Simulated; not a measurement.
All-electron atom: Po I in [Hg] 6p4. Calculated with a radial shooting solver on a logarithmic mesh with Libxc functionals: Dirac Kohn-Sham, OLYP, spin-unpolarised, spherical densities, finite nucleus; open shells are shared between the two j in proportion to 2j + 1; Fermi nuclear charge, rms radius 5.5628 fm.

Unscreened Slater integrals over Kohn-Sham orbitals (eV). Large and small components are both included.

F0(6p3/2,6p3/2): 8.3540
F2(6p3/2,6p3/2): 4.4114
F0(6p3/2,6p1/2): 8.9587
G2(6p3/2,6p1/2): 4.5672
F0(6p3/2,6s1/2): 9.6333
G1(6p3/2,6s1/2): 5.3837
F0(6p3/2,5d5/2): 10.566
F2(6p3/2,5d5/2): 2.9986
G1(6p3/2,5d5/2): 1.0130
G3(6p3/2,5d5/2): 0.87984
F0(6p1/2,6p1/2): 9.7401
F0(6p1/2,6s1/2): 10.660
G1(6p1/2,6s1/2): 6.9868
F0(6p1/2,5d5/2): 12.053
G3(6p1/2,5d5/2): 1.4521
F0(6s1/2,6s1/2): 11.949
F0(6s1/2,5d5/2): 14.208
G2(6s1/2,5d5/2): 2.8841
F0(5d5/2,5d5/2): 20.653
F2(5d5/2,5d5/2): 10.832
F4(5d5/2,5d5/2): 7.2639

The run behind this took 0.19 s of wall time on one thread (processor not recorded).
